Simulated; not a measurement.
Correlation energies from several functionals, in hartree. Species: Tc2+ [Kr] 4d5; Br2+ [Ar] 3d10 4s2 4p3. All-electron calculation, non-relativistic Kohn-Sham, r2SCAN, spin-polarised, spherical densities, point nucleus; meta-GGA in the generalised Kohn-Sham scheme. Program: a radial shooting solver on a logarithmic mesh with Libxc functionals. Every spin shell is full or empty, so the densities are truly spherical. Functionals are evaluated on that one density, not self-consistently.

functional     Tc2+     Br2+
PW92        -3.8607  -3.0379
VWN5        -3.8787  -3.0525
PZ          -3.8525  -3.0319
Wigner      -2.0912  -1.6903
Chachiyo    -3.8037  -2.9924
PBE         -2.1100  -1.6104
LYP         -2.0264  -1.6038
P86         -2.3882  -1.8322
PW91        -2.2868  -1.7521
AM05        -3.5883  -2.8086
TPSS        -2.1104  -1.6137
revTPSS     -2.1362  -1.6373
SCAN        -2.0978  -1.6139
r2SCAN      -2.1125  -1.6264

Of two timed runs behind this, the shorter took 0.4 s of wall time and the longer 0.41 s, on one thread (processor not recorded).
